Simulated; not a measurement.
Results of a calculation; reference values are marked as such.
Es L, configuration [Kr] 4d10 4f4. Code: a radial shooting solver on a logarithmic mesh with Libxc functionals. Model: Dirac Kohn-Sham, PBE, spin-unpolarised, spherical densities, finite nucleus; open shells fill j = l - 1/2 first; Fermi nuclear charge, rms radius 5.85 fm (estimated from 0.836 A^(1/3) + 0.57 fm).

Radial electron density D(r) = 4 pi r^2 rho(r):

```
   r/bohr * D(r) (the largest magnitude, 195, reaches the edge; | marks zero)
0.0008425 |       *
0.0009576 |        *
 0.001088 |          *
 0.001237 |           *
 0.001406 |             *
 0.001585 |               *
 0.001802 |                  *
 0.002048 |                    *
 0.002327 |                       *
 0.002645 |                          *
 0.003006 |                             *
 0.003389 |                                *
 0.003852 |                                   *
 0.004378 |                                      *
 0.004976 |                                        *
 0.005656 |                                          *
 0.006428 |                                            *
 0.007247 |                                            *
 0.008237 |                                            *
 0.009362 |                                           *
  0.01064 |                                          *
  0.01209 |                                        *
  0.01363 |                                       *
   0.0155 |                                      *
  0.01761 |                                      *
  0.02002 |                                        *
  0.02275 |                                           *
  0.02586 |                                              *
  0.02916 |                                                  *
  0.03314 |                                                     *
  0.03766 |                                                      *
   0.0428 |                                                     *
  0.04865 |                                                  *
  0.05529 |                                               *
  0.06234 |                                            *
  0.07085 |                                            *
  0.08053 |                                               *
  0.09153 |                                                  *
    0.104 |                                                    *
   0.1173 |                                                  *
   0.1333 |                                           *
   0.1515 |                                   *
   0.1722 |                            *
   0.1957 |                          *
   0.2224 |                           *
   0.2508 |                             *
    0.285 |                            *
    0.324 |                       *
   0.3682 |               *
   0.4185 |        *
   0.4756 |   *
   0.5363 | *
   0.6095 *
   0.6927 *
   0.7873 *
   0.8948 *
    1.017 *
```

D(r) has 4 maxima, at r = 0.00760, 0.0380, 0.104, 0.261 bohr, and minima at 0.0163, 0.0670, 0.197 bohr, inside which lie 2.11, 10.89, 29.88 electrons.

Time and hardware: the calculation behind this took 0.12 s of wall time on one thread (processor not recorded).
